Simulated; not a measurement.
The numbers below are computed, except where a source is named.
Neutral polonium, 84 electrons, occupied as [Xe] 4f14 5d10 6s1 6p4 6d1 (not the ground configuration).

Level of theory: scalar-relativistic Kohn-Sham, revPBE, spin-polarised, spherical densities, finite nucleus; open shells are filled with parallel spins first (spin-orbit coupling, left out, can overturn this in heavy ions); Fermi nuclear charge, rms radius 5.5628 fm (a radial shooting solver on a logarithmic mesh with Libxc functionals).

Energy parts (eV):
total: -603690.78
kinetic: 686660.72
electron-nucleus: -1509899.24
Hartree: 230512.96
exchange-correlation: -10965.22

Orbitals (lengths in bohr, moments of r in powers of bohr; r(max) is where P^2 peaks):
orbital  occ.  eigenvalue (eV)      <r>       <r^4>    r(max)
1s up       1        -93218.35  0.01554   3.136e-07  0.009480
1s down     1        -93218.28  0.01554   3.136e-07  0.009480
2s up       1        -16830.65  0.06539  0.00004479   0.05526
2s down     1        -16830.62  0.06539  0.00004479   0.05526
2p up       3        -14362.96  0.05968  0.00003777   0.04622
2p down     3        -14362.92  0.05968  0.00003777   0.04622
3s up       1        -4089.291   0.1687    0.001599    0.1559
3s down     1        -4089.249   0.1687    0.001599    0.1559
3p up       3        -3386.355   0.1711    0.001805    0.1565
3p down     3        -3386.310   0.1711    0.001804    0.1565
3d up       5        -2689.858   0.1551    0.001386    0.1275
3d down     5        -2689.817   0.1551    0.001386    0.1275
4s up       1        -955.4169   0.3701     0.03432    0.3496
4s down     1        -955.3473   0.3701     0.03432    0.3496
4p up       3        -725.0418   0.3954     0.04632    0.3697
4p down     3        -724.9654   0.3953     0.04630    0.3697
4d up       5        -464.6474   0.4143     0.06126    0.3748
4d down     5        -464.5590   0.4142     0.06124    0.3748
4f up       7        -178.8148   0.4290     0.09146    0.3347
4f down     7        -178.7160   0.4289     0.09137    0.3347
5s up       1        -177.4343   0.8096      0.7685    0.7532
5s down     1        -177.2494   0.8095      0.7665    0.7534
5p up       3        -111.8950   0.9209       1.340    0.8395
5p down     3        -111.6879   0.9195       1.326    0.8398
5d up       5         -38.9408    1.173       4.130    0.9973
5d down     5         -38.3794    1.161       3.897    0.9952
6s up       1         -22.2263    2.009       30.56     1.778
6s down     0         -20.0615    1.998       30.60     1.756
6p up       3         -10.0915    2.588       90.80     2.219
6p down     1          -7.8630    2.663       109.0     2.223
6d up       1          -0.6796    6.979        8204     4.471

The highest occupied level is 6d up at -0.680 eV. The configuration is held as typed, so some empty levels lie below it. The density falls to 0.001 e/bohr^3 at r = 4.80 bohr. Spin moment in Bohr magnetons: 4. Summed over all electrons, <r^2> = 126.4 bohr^2, which gives a Langevin (diamagnetic) susceptibility term of -100 x 10^-6 cm^3/mol.

Cost: the calculation behind this took 0.44 s of wall time on one thread (processor not recorded).
